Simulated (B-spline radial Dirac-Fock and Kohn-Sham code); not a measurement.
**Isotope-shift constants of the inner levels of At⁺**

System: the At⁺ ion, [Xe] 4f14 5d10 6s2 6p4.

Model: first-order field-shift and mass-shift constants from Dirac-Fock ground and hole states with a Fermi nucleus; the mass shift has no relativistic recoil terms. Program: a radial atomic solver. A binding energy shifts by δE = F·δ⟨r²⟩ + (K_N + K_S)·δ(1/M); F is taken for a change of radius at fixed skin thickness and so holds the higher radial moments.

```csv
level,F (meV/fm²)
K (1s),-2213
L1 (2s),-348.3
L2 (2p1/2),-14.37
L3 (2p3/2),12.97
M1 (3s),-80.90
M2 (3p1/2),-3.522
M3 (3p3/2),3.857
M4 (3d3/2),3.616
M5 (3d5/2),3.398
```

The mass shift is not given and not included below: at this Z its relativistic corrections are large. It matters little for K lines but can be comparable with the field shift of L lines.

Values without a named source are computed, but for edge energies of neutral atoms, which are taken from tables.
